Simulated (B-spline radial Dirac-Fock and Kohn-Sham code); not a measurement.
## Auger decay of the 3d5/2 hole in Hs

System: the Hs atom, [Rn] 5f14 6d6 7s2 (predicted ground configuration).

Input of the calculation (task.json; shells as n, l, electrons):

```json
{"items": [{
  "Z": 108,
  "q": 0,
  "cfg": [[1, 0, 2], [2, 0, 2], [2, 1, 6], [3, 0, 2], [3, 1, 6], [3, 2, 10], [4, 0, 2], [4, 1, 6], [4, 2, 10], [4, 3, 14], [5, 0, 2], [5, 1, 6], [5, 2, 10], [5, 3, 14], [6, 0, 2], [6, 1, 6], [6, 2, 6], [7, 0, 2]],
  "A": 269,
  "rrms": 5.9666,
  "do": ["binding", "quiet", "decay"],
  "holes": ["K", "L1", "L2", "L3", "M1", "M2", "M3", "M4", "M5", "N1", "N2", "N3", "N4", "N5", "N6", "N7"]
}]}
```

Command: `python xray_run.py task.json out`

Model: one-electron (LDA, Dirac) transition rates at Dirac-Fock energies. Program: a radial atomic solver. Kinetic energies are configuration averages from the vacuum level; the two-hole energies are estimated from single-hole states.

```
transition  kinetic energy (eV)  width (meV)  share (%)
   M5-N1N5               1559.0          154        2.9
   M5-N2N5               1791.3          150        2.8
   M5-N1N7               2060.6          104        2.0
   M5-N2N7               2294.0         84.2        1.6
   M5-N3N5               2393.6          199        3.8
   M5-N4N5               2750.4          293        5.6
   M5-N5N5               2851.9          315        6.0
   M5-N4N7               3254.0          182        3.4
   M5-N5N6               3326.6          291        5.5
   M5-N5N7               3357.9          470        8.9
   M5-N5O2               3646.7         39.3        0.7
   M5-N5O3               3812.4         53.2        1.0
   M5-N6N7               3829.1          871       16.5
   M5-N7N7               3859.0          588       11.1
   M5-N4O5               3889.0         43.0        0.8
   M5-N5O4               3964.4         66.2        1.3
   M5-N5O5               3989.5          118        2.2
   M5-N5O6               4169.1         45.8        0.9
   M5-N5O7               4174.0         69.8        1.3
   M5-N6O5               4466.1         39.8        0.8
   M5-N7O5               4494.5         81.2        1.5
   M5-N6O7               4650.9         96.9        1.8
   M5-N7O6               4674.3          124        2.3
   M5-N7O7               4679.4          151        2.9
```

The listed channels hold 88 % of the non-radiative rate. Summed by principal shells, of 5.28 eV in all: MNN 73.5 %, MNO 23.1 %, MOO 1.8 %, MNP 1.3 %.
